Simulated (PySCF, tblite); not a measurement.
Isomers of C5H7F3N2. Method: GFN2-xTB as coded in tblite; computed harmonic values from a numerical Hessian at the method's own geometry, unscaled. The method is semi-empirical: single wavenumbers can be off by several per cent or more. One conformer each.

Electronic energies: PBE0/pcSseg-1 single points on the GFN2-xTB geometries (PySCF, gas phase).

```
                SMILES  electronic energy, lowest = 0 (kJ/mol)
   CC/C=N/N=C\C(F)(F)F                                    98.6
C[C@@H]1CNN=C1C(F)(F)F                                     0.0
    C=C/C=N\NCC(F)(F)F                                    76.4
  C=N/N=C(\CC)C(F)(F)F                                    94.9
 C/C=N\N=C(/C)C(F)(F)F                                    62.7
  CC(C)=N/N=C/C(F)(F)F                                    68.0
```

Task: How do GFN2-xTB zero-point energies change the relative energies?

Result: 
```
                SMILES  ZPE (kJ/mol)  of it from modes above 1550 cm⁻¹  electronic (kJ/mol)  with ZPE, lowest = 0 (kJ/mol)  lowest mode (cm⁻¹)  rings
C[C@@H]1CNN=C1C(F)(F)F         321.3                             138.1                  0.0                            0.0                  28      1
 C/C=N\N=C(/C)C(F)(F)F         311.0                             147.8                 62.7                           52.4                  26      0
  CC(C)=N/N=C/C(F)(F)F         310.3                             147.4                 68.0                           56.9                  17      0
    C=C/C=N\NCC(F)(F)F         312.2                             148.9                 76.4                           67.3                  32      0
  C=N/N=C(\CC)C(F)(F)F         313.1                             147.8                 94.9                           86.7                  21      0
   CC/C=N/N=C\C(F)(F)F         313.2                             147.5                 98.6                           90.5                  11      0
```

The zero-point energies span 11.0 kJ/mol, from `CC(C)=N/N=C/C(F)(F)F` to `C[C@@H]1CNN=C1C(F)(F)F`. The order is unchanged.

Task: And how do the electronic energies of GFN2-xTB itself compare?

Result: `C[C@@H]1CNN=C1C(F)(F)F` 0.0; `C/C=N\N=C(/C)C(F)(F)F` 49.5; `CC(C)=N/N=C/C(F)(F)F` 52.1; `C=C/C=N\NCC(F)(F)F` 121.9; `C=N/N=C(\CC)C(F)(F)F` 76.7; `CC/C=N/N=C\C(F)(F)F` 72.6 kJ/mol, lowest = 0. Against the energies above, taken from the same isomer `C[C@@H]1CNN=C1C(F)(F)F`, the largest difference is 45.5 kJ/mol.

Task: What do entropy and thermal enthalpy add at 298.15 K and 1 bar (rigid rotor, harmonic oscillator, one conformer each)?

Result: 
```csv
SMILES,point group,symmetry number,S (J/(mol K)),H − H(0) (kJ/mol),ZPE + H − H(0) − TS (kJ/mol)
C[C@@H]1CNN=C1C(F)(F)F,C1,1,410.2,27.96,227.0
C/C=N\N=C(/C)C(F)(F)F,C1,1,450.1,32.36,209.2
C=C/C=N\NCC(F)(F)F,C1,1,436.4,30.39,212.4
```

Not tabulated: `CC(C)=N/N=C/C(F)(F)F` (lowest mode only 17 cm⁻¹); `C=N/N=C(\CC)C(F)(F)F` (lowest mode only 21 cm⁻¹); `CC/C=N/N=C\C(F)(F)F` (lowest mode only 11 cm⁻¹).

Wall times with 17 atoms in the input, where recorded: PBE0/pcSseg-1 NMR shielding in PySCF (6 runs), 34 s to 2 min each. They ran on one thread of Arm Neoverse V1 or Arm Neoverse V2 (where recorded). Some hosts were shared with other jobs.
